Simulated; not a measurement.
The numbers below are computed, except where a source is named.
Og, configuration [Rn] 5f14 6d10 7s1.5 7p6 7d0.5 (fractional occupations, a model configuration).

Code: a radial shooting solver on a logarithmic mesh with Libxc functionals. Model: Dirac Kohn-Sham, LDA (Slater exchange, Perdew-Zunger correlation), spin-unpolarised, spherical densities, finite nucleus; open shells are shared between the two j in proportion to 2j + 1; Fermi nuclear charge, rms radius 6.14 fm (estimated from 0.836 A^(1/3) + 0.57 fm).

Energy parts (eV):
| part | energy |
|---|---|
| total | -1491587.13 |
| kinetic | 2278180.02 |
| electron-nucleus | -4268292.44 |
| Hartree | 519154.28 |
| exchange-correlation | -20628.98 |

Orbitals (lengths in bohr, moments of r in powers of bohr):
orbital,occ.,eigenvalue (eV),<1/r>,small-component weight
1s1/2,2,-221397.4,214.6,2.36e-01
2s1/2,2,-46243.13,58.83,5.92e-02
2p1/2,2,-45372.48,60.76,6.05e-02
2p3/2,4,-30615.24,30.63,4.34e-02
3s1/2,2,-12560.49,20.21,2.08e-02
3p1/2,2,-12071.19,20.56,2.11e-02
3p3/2,4,-8469.459,12.58,1.60e-02
3d3/2,4,-7637.591,12.47,1.59e-02
3d5/2,6,-7068.038,11.44,1.50e-02
4s1/2,2,-3698.834,8.504,8.25e-03
4p1/2,2,-3444.621,8.520,8.24e-03
4p3/2,4,-2399.718,5.817,6.27e-03
4d3/2,4,-1990.088,5.652,6.04e-03
4d5/2,6,-1832.363,5.279,5.66e-03
4f5/2,6,-1296.917,5.075,5.30e-03
4f7/2,8,-1249.696,4.937,5.15e-03
5s1/2,2,-1025.219,3.939,3.24e-03
5p1/2,2,-905.8554,3.866,3.15e-03
5p3/2,4,-593.4786,2.819,2.33e-03
5d3/2,4,-416.1214,2.624,2.09e-03
5d5/2,6,-373.8858,2.469,1.93e-03
6s1/2,2,-222.2680,1.802,1.06e-03
6p1/2,2,-175.1939,1.705,9.67e-04
5f5/2,6,-160.8926,2.140,1.51e-03
5f7/2,8,-151.0788,2.083,1.45e-03
6p3/2,4,-100.4133,1.264,6.45e-04
6d3/2,4,-42.9075,1.042,4.51e-04
6d5/2,6,-35.8543,0.9717,4.00e-04
7s1/2,1.5,-30.3186,0.7383,2.30e-04
7p1/2,2,-17.7586,0.6378,1.73e-04
7p3/2,4,-7.9584,0.4445,8.61e-05
7d3/2,0.2,-0.4577,0.1482,7.58e-06
7d5/2,0.3,-0.3939,0.1249,4.91e-06

The highest occupied level is 7d5/2 at -0.394 eV. The electron density at the nucleus is 6.072e+07 e/bohr^3. The density falls to 0.001 e/bohr^3 at r = 4.79 bohr. Summed over all electrons, <r^2> = 156.7 bohr^2, which gives a Langevin (diamagnetic) susceptibility term of -124 x 10^-6 cm^3/mol.

Run on one thread of a shared host, so times are rough (Arm Neoverse V2): 0.23 s of CPU time, 0.23 s wall, 15 iterations on 2440 mesh points.
